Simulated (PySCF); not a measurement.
CH7ClGeSi

CH7ClGeSi is a small molecule, neutral, singlet. The structure, one conformer, was relaxed in the gas phase by PBE0-D3(BJ)/def2-SVP. No frequency run checks that it is a minimum.

SMILES: [SiH3][CH](Cl)[GeH3]

```
atom   x (Å)   y (Å)   z (Å)
  C1   0.548   0.184   0.634
 Si2   1.100   0.019  -1.168
 Ge3  -1.394   0.014   0.931
 Cl4   1.070   1.806   1.234
  H5   1.063  -0.567   1.253
  H6   0.385   1.033  -1.997
  H7   0.753  -1.353  -1.654
  H8   2.573   0.229  -1.269
  H9  -1.848  -1.389   0.481
 H10  -1.684   0.211   2.427
 H11  -2.111   1.090   0.101
```

Shieldings: GIAO PBE0/pcSseg-2. Shifts are against computed references at the same level: C TMS (σ 184.1 ppm), H TMS (σ 31.24 ppm), Si TMS (σ 341.3 ppm). Core levels by delta-SCF with SCAN, pcX-2 on the ionised atom and pcseg-1 elsewhere, spin-free X2C (2p3/2 is the spin-free 2p value less a third of a first-order spin-orbit splitting); from the vacuum level, for chosen atoms.

Problem. Give the shieldings and core levels atom by atom.

Solution. 
```tsv
atoms	bonded to	σ (ppm)	δ (ppm)	core level (eV)
C1	1 Cl + 1 Ge + 1 Si + 1 H	157.0	27.2	1s 291.49
Si2	1 C + 3 H	399.3	-58.0	2p3/2 106.98
Ge3	1 C + 3 H	1524.2	-	-
Cl4	1 C	854.8	-	2p3/2 205.87
H5	1 C	28.31	2.93	-
H6 H7 H8	1 Si	27.08	4.17	-
H9 H10 H11	1 Ge	27.09	4.15	-
```

Values are those of this one static structure, with the three H of a rotating XH3 group averaged; atoms that internal rotation interchanges would show their mean in an NMR spectrum.

Problem. By CAM-B3LYP/def2-SVPD (TDDFT singlets, Tamm-Dancoff triplets, ionisation by delta-SCF), where does absorption start, and what does vertical ionisation take?

Solution. The lowest singlet lies at 6.36 eV (f 0.013), the strongest of the first 6 at 7.72 eV (f 0.158), the lowest triplet at 5.69 eV; vertical ionisation takes 10.13 eV.

Shieldings and excitations lack spin-orbit coupling, which matters at and next to atoms heavier than Zn.

The 3 runs behind this took 3.5 min in all, one thread each of Arm Neoverse N1 on a shared host, launched as `OMP_NUM_THREADS=1 python cluster_run.py task.json out`.
